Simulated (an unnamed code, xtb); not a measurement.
One start relaxed at several levels (xtb for GFN2-xTB, else the unnamed code in def2-TZVP; the unnamed code runs unrestricted): C3H9SSi (intended: SMILES C[Si](C)(C)[S]), flat 2D drawing taken as the geometry.

```xyz
14

C     -0.3866    -1.3564     1.4619
Si    -0.4903     0.0890     0.1352
C     -0.5940     1.5343    -1.1914
C      1.3753    -0.2495    -0.3793
S     -2.3558     0.4274     0.6498
H     -0.3293    -2.1546     2.1945
H     -1.4168    -1.1695     1.7461
H      0.6448    -1.6397     1.2688
H     -0.6512     2.3329    -1.9245
H     -1.6248     1.7213    -0.9071
H      0.4219     1.4460    -1.5629
H      2.4052    -0.4364    -0.6634
H      1.4440     0.5197    -1.1409
H      1.5577    -1.0644     0.3131
```
Charge 0, spin multiplicity 2.

Bonds are judged by distance (1.2 times the sum of covalent radii, 1.32 for bridging hydrogen, 1.5 where pieces are held stiffly; atoms across a flat four-ring of two O, N, S or halogen bridges, and doubly bridged s-block atoms, are not joined).

The multiplicity alone is fixed; the levels may sit in different spatial states.

| level | first stationary point | lowering from it (kcal/mol) | final structure | point group | C–Si bonds (Å) | S–Si bonds (Å) | C–H bonds (Å) | lowest mode (cm⁻¹) | rough cost (core-s, shared machine) |
|---|---|---|---|---|---|---|---|---|---|
| GFN2-xTB | minimum | 0.0 | same bonds | C3v | 1.907 | 2.139 | 1.085 to 1.086 | 91 | - |
| PBE | very flat minimum (lowest mode 15 cm⁻¹; its symmetry is not resolved) | 0.0 | complex of C2H6SSi + CH3 (closest contact H···H 2.7 Å) | Cs | 1.872 to 1.873 | 1.967 | 1.088 to 1.102 | 15 | 2000 |
| PBE0 | very flat minimum (lowest mode 14 cm⁻¹; its symmetry is not resolved) | 0.0 | complex of C2H6SSi + CH3 (closest contact H···H 2.7 Å) | Cs | (withheld) | (withheld) | (withheld) | 14 | 4000 |

### Question
Estimate the withheld PBE0 entries.

### Answer

- PBE0, C–Si bonds (Å): 1.858 to 1.860
- PBE0, S–Si bonds (Å): 1.950
- PBE0, C–H bonds (Å): 1.081 to 1.095

The run left the plane of its flat start without a push: numerical noise or an electronic solution of lower symmetry broke it.
GFN2-xTB: This xTB method has no spin polarisation; the multiplicity only sets the occupations.
PBE: Another start of this set ends 37.4 kcal/mol lower at this level (the intended structure, SMILES C[Si](C)(C)[S]; Cs).
PBE, PBE0: At the end point <S²> = 0.75.
PBE, PBE0: Which piece holds the spin is not read from the run.
PBE, PBE0: Distances between the pieces and their soft modes are only loosely converged.
PBE0: Another start of this set ends 39.7 kcal/mol lower at this level (the intended structure, SMILES C[Si](C)(C)[S]; Cs).
